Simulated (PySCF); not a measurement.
**Dipole moment and polarisability of `C=Cc1cnns1`**

Compound: C₄H₄N₂S.
Geometry (GFN2-xTB, Å), atoms numbered from 1 in this order:
```xyz
11
C4H4N2S angstrom
C     -2.003   -0.222    0.614
C     -0.887    0.486    0.475
C      0.321   -0.016   -0.120
C      1.526    0.640   -0.305
N      2.459   -0.113   -0.892
N      2.096   -1.281   -1.179
S      0.528   -1.608   -0.753
H     -2.884    0.198    1.067
H     -2.068   -1.244    0.277
H     -0.835    1.511    0.817
H      1.751    1.652   -0.026
```

Level: B3LYP/def2-SVPD (PySCF), static field, nuclei fixed, core orbitals frozen in the response. The polarisability tensor in these axes (au):

```
x   106.86   4.64 -18.90
y     4.64  77.34   8.90
z   -18.90   8.90  57.20
```

**Question.** What are the eigenvalues, a third of the trace, and Δα (Δα² = ½Σ(αi − αj)² over the three pairs)?

**Answer.** Principal values 47.52, 80.58 and 113.31 au; mean 80.47 au = 11.92 Å³ = 13.27 × 10⁻⁴⁰ C²·m²/J; Δα = 56.98 au (71 % of the mean).

**Question.** What is the dipole moment, and where does it point?

**Answer.** (-3.41, 1.33, 1.65) D, 4.02 D in size, pointing from the negative to the positive side. Measured along this direction, the outermost atoms are N6 at the negative end and H8 at the positive end.

**Question.** Find the Langevin capture rate constant for H3O+ (19.018 u) meeting this molecule (112.010 u), k = 2.342 × 10⁻⁹ cm³/s × √(α in Å³ / reduced mass in u).

**Answer.** The reduced mass is 16.26 u, so k = 2.01 × 10⁻⁹ cm³/s. The formula leaves out the permanent dipole, which adds to the capture rate.

**Question.** Orientational against electronic polarisability at 273 K (dilute gas, rigid molecules)?

**Answer.** In Gaussian units μ²/3kT = 142.81 Å³ against 11.92 Å³, a ratio of 11.98; the Debye molar polarisation (4π/3)N_A(α + μ²/3kT) is 390.3 cm³/mol, leaving out the vibrational part.

**Question.** Molar refractivity from α?

**Answer.** Lorentz–Lorenz: R = (4π/3)N_A α = 2.5225 cm³/(mol·Å³) × 11.92 Å³ = 30.1 cm³/mol, in the limit of long wavelengths.

**Question.** Form Σ f/ω² (atomic units) for the 8 lowest TDDFT singlets, given as eV and f, and set it beside the mean polarisability, which is this sum over all singlets: 3.52, 0.0007; 4.58, 0.2484; 5.11, 0.0151; 5.68, 0.0016; 5.73, 0.0021; 5.82, 0.0181; 5.96, 0.0016; 6.34, 0.0470.

**Answer.** They add up to 10.62 au, 13.2 % of the 80.47 au; the largest single term is 8.77 au, from the state at 4.58 eV. Terms in order: 0.04, 8.77, 0.43, 0.04, 0.05, 0.40, 0.03, 0.87 au. Higher excitations give the rest. The strengths listed sum to 0.335.

**Question.** What would n − 1 = 2πNα be for an ideal gas of these molecules at 273.15 K and 1 atm, electronic part alone?

**Answer.** N = p/kT = 2.6868 × 10¹⁹ cm⁻³, so n − 1 = 2π × N × 11.92 × 10⁻²⁴ cm³ = 2013 × 10⁻⁶ at long wavelengths, for an ideal gas.

Geometry: GFN2-xTB, one conformer, isolated molecule.

Time and hardware: the TDDFT B3LYP/def2-SVPD run behind this (11 atoms in its input) took 26 s on one thread of Arm Neoverse V1, with a peak memory of 0.72 GiB. The host was shared with other jobs, which can slow a run.
